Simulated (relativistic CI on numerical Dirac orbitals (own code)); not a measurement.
## Inner-shell lines of Lv89+

These numbers are calculated, not measured: Dirac-Coulomb-Breit CI, KLI orbitals optimised for each configuration, model QED, unscaled Slater integrals (own radial code, finite nucleus).

Configuration list (outside the closed core 1s2 2s2 3s2 3p6): 2p⁶3d⁹, 2p⁵3d¹⁰, 2p⁵3d⁹4s, 2p⁵3d⁹4d. Levels of other configurations are missing.

The table holds the strongest lines. The upper levels have an inner-shell vacancy. Auger decay, open to those above the ionisation limit, is not computed, and radiative decays to configurations outside the model are missing too. Absolute energies can be off by a few tenths of a per cent, so close lines can change order. LS names give the leading component, which can be well under half, for lower levels too. Brackets number the levels in order of energy.

| λ (Å) | Upper | Lower | A (s⁻¹) | gA (s⁻¹) |
| --- | --- | --- | --- | --- |
| 0.535758 | 2p⁵3d¹⁰ ²P°3/2 [3] | 2p⁶3d⁹ ²D5/2 [1] | 1.09e+16 | 4.36e+16 |
| 0.422589 | 2p⁵3d⁹4d ²D°5/2 [36] | 2p⁶3d⁹ ²D5/2 [1] | 1.09e+15 | 6.53e+15 |
| 0.422347 | 2p⁵3d⁹4d ²F°7/2 [42] | 2p⁶3d⁹ ²D5/2 [1] | 8.42e+14 | 6.74e+15 |
| 0.422086 | 2p⁵3d⁹4d ²P°3/2 [47] | 2p⁶3d⁹ ²D5/2 [1] | 3.59e+15 | 1.43e+16 |
| 0.421955 | 2p⁵3d⁹4d ²F°7/2 [48] | 2p⁶3d⁹ ²D5/2 [1] | 2.28e+15 | 1.82e+16 |
| 0.42195 | 2p⁵3d⁹4d ²D°5/2 [49] | 2p⁶3d⁹ ²D5/2 [1] | 3.14e+15 | 1.88e+16 |
| 0.421837 | 2p⁵3d⁹4d ²P°1/2 [76] | 2p⁶3d⁹ ²D3/2 [2] | 4.74e+15 | 9.48e+15 |
| 0.421804 | 2p⁵3d⁹4d ²F°5/2 [78] | 2p⁶3d⁹ ²D3/2 [2] | 2.97e+15 | 1.78e+16 |
| 0.421722 | 2p⁵3d⁹4d ²D°3/2 [79] | 2p⁶3d⁹ ²D3/2 [2] | 3.51e+15 | 1.40e+16 |
| 0.421709 | 2p⁵3d⁹4d ²F°7/2 [51] | 2p⁶3d⁹ ²D5/2 [1] | 1.45e+15 | 1.16e+16 |
| 0.421588 | 2p⁵3d⁹4d ²F°5/2 [80] | 2p⁶3d⁹ ²D3/2 [2] | 1.63e+15 | 9.80e+15 |
| 0.346162 | 2p⁵3d¹⁰ ²P°1/2 [81] | 2p⁶3d⁹ ²D3/2 [2] | 1.60e+16 | 3.20e+16 |
| 0.292557 | 2p⁵3d⁹4d ²F°7/2 [93] | 2p⁶3d⁹ ²D5/2 [1] | 1.41e+15 | 1.13e+16 |
| 0.292521 | 2p⁵3d⁹4d ²P°3/2 [95] | 2p⁶3d⁹ ²D5/2 [1] | 3.29e+15 | 1.31e+16 |
| 0.292509 | 2p⁵3d⁹4d ²F°7/2 [96] | 2p⁶3d⁹ ²D5/2 [1] | 2.60e+15 | 2.08e+16 |
| 0.292492 | 2p⁵3d⁹4d ²D°3/2 [110] | 2p⁶3d⁹ ²D3/2 [2] | 1.77e+15 | 7.09e+15 |
| 0.292483 | 2p⁵3d⁹4d ²D°5/2 [97] | 2p⁶3d⁹ ²D5/2 [1] | 3.94e+15 | 2.36e+16 |
| 0.292441 | 2p⁵3d⁹4d ⁴G°5/2 [111] | 2p⁶3d⁹ ²D3/2 [2] | 1.79e+15 | 1.07e+16 |
| 0.292354 | 2p⁵3d⁹4d ²F°5/2 [113] | 2p⁶3d⁹ ²D3/2 [2] | 2.23e+15 | 1.34e+16 |
| 0.292298 | 2p⁵3d⁹4d ²D°3/2 [114] | 2p⁶3d⁹ ²D3/2 [2] | 2.25e+15 | 8.99e+15 |

Time and hardware: the run behind this took 0.19 s (wall time) on one thread (processor not recorded).
